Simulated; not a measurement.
A set of 12 reactions (ligand exchange), with CCSD(T)/CBS values in kJ/mol:

```csv
reaction,ΔE
`O=C=[N][Al]([F])[Cl]` + `C[SeH]` → `C[Se][Al]([F])[Cl]` + `N=C=O`,20.5
`BOC(C)F` + `OCCO` → `BOCCO` + `CC(O)F`,-4.5
`NCB(O)O` + HBr → `OB(O)Br` + CH₃NH₂,-60.8
`C[CH]([AlH2])OC=O` + `NCS` → `NC[S][AlH2]` + `CCOC=O`,-139.9
`B[SiH2]C(=N)O` + `C=C(O)[SiH3]` → `BOC(=C)[SiH3]` + `N=C(O)[SiH3]`,-179.8
`[CH3][GaH][C](=N)F` + NH₃ → `[CH3][GaH][NH2]` + `N=CF`,-53.3
`N[SiH2][SeH]` + `N[SiH](N)Cl` → `N[SiH2]N[SiH](N)Cl` + H₂Se,-4.3
`[CH3][Ge]([SiH3])([Cl])[Cl]` + `CCBS` → `CCBS[SiH3]` + `[CH3][GeH]([Cl])[Cl]`,-28.9
`FC#C[SiH3]` + `CC(C)S` → `CC(C)S[SiH3]` + `C#CF`,-12.8
`N=[C](O)[GaH2]` + `O[SiH3]` → `[SiH3][O][GaH2]` + `N=CO`,-96.9
`O=CB(F)[SiH3]` + HBr → `FB([SiH3])Br` + `C=O`,-99.4
`FC(F)([SiH3])Cl` + `NC(N)(F)F` → `NC(F)(F)N[SiH3]` + `FC(F)Cl`,-69.8
```

Gas-phase electronic energies from the program, PBE0-D4/def2-TZVP geometries. CCSD(T)/CBS adds triple-zeta CCSD(T) − MP2 to the extrapolated MP2 energy (def2 sets, frozen cores). This one scheme is used for every species. DFT in def2-TZVPP. B3LYP here is the variant with VWN-RPA as its local correlation; programs differ in this. For Br, Ga, Ge, Se outer-core shells are correlated without core-valence functions, which leaves a few kJ/mol of doubt a bond. Scalar relativity is left out up to krypton. Each species was taken in one conformer, which may not be the lowest. Close contacts that the SMILES don't draw, and that count in the energies: O···Al 2.06 Å in `C[CH]([AlH2])OC=O`.

Task: Give the mean, mean absolute and largest difference (level minus CCSD(T)/CBS, kJ/mol) for: PBE-D4, r2SCAN-D4, B3LYP-D4, B2PLYP, PBE, r2SCAN, PBE0, MP2/def2-TZVPP, SCS-MP2/def2-TZVPP, HF/def2-QZVPP, MP2/def2-QZVPP, SCS-MP2/def2-QZVPP, HF/CBS(def2), MP2/CBS(def2). (An estimate is asked.)

Result: the program gave:
| level | mean | mean absolute | largest |
| --- | --- | --- | --- |
| PBE-D4 | 3.4 | 5.6 | -11.1 |
| r2SCAN-D4 | 0.5 | 2.2 | -4.2 |
| B3LYP-D4 | 0.9 | 2.7 | 6.7 |
| B2PLYP | 0.1 | 2.5 | 7.4 |
| PBE | 4.4 | 5.9 | 12.6 |
| r2SCAN | 0.7 | 2.5 | 4.3 |
| PBE0 | 2.1 | 3.4 | 10.0 |
| MP2/def2-TZVPP | -2.8 | 3.8 | -7.4 |
| SCS-MP2/def2-TZVPP | -1.8 | 4.2 | 8.7 |
| HF/def2-QZVPP | -3.4 | 10.0 | 25.9 |
| MP2/def2-QZVPP | -3.2 | 3.4 | -7.7 |
| SCS-MP2/def2-QZVPP | -2.2 | 3.8 | -7.1 |
| HF/CBS(def2) | -3.4 | 10.1 | 26.0 |
| MP2/CBS(def2) | -3.3 | 3.8 | -8.7 |

The largest T1 diagnostic in the set is 0.018, for `N=C=O` (customary mark 0.02).

CCSD(T)/CBS is a level of theory with its own doubt, and the functionals carry their triple-zeta basis error, so these figures describe this set and don't rank the functionals.

Wall times of runs on species here (2 to 15 atoms): PBE-D4/def2-TZVPP single point (47 runs), 0.4 to 11 s each on 2 to 4 threads, plus one NVIDIA H100 GPU for 3 of the runs; r2SCAN-D4/def2-TZVPP single point (47 runs), 0.75 to 15 s each on 2 to 4 threads, plus one NVIDIA H100 GPU for 3 of the runs; CCSD(T)/def2-QZVPP single point (10 runs), 6.5 s to 9.2 min each on 2 threads, plus one NVIDIA H100 GPU for 3 of the runs; PBE0-D4/def2-TZVP vibrational analysis (35 runs), 3.5 s to 4.3 min each on 2 to 4 threads, plus one NVIDIA H100 GPU for 2 of the runs. They ran on various AMD EPYC, Arm Neoverse and Intel Xeon processors (where recorded). Some hosts and some GPUs were shared, so the times are rough. The program was a development build.
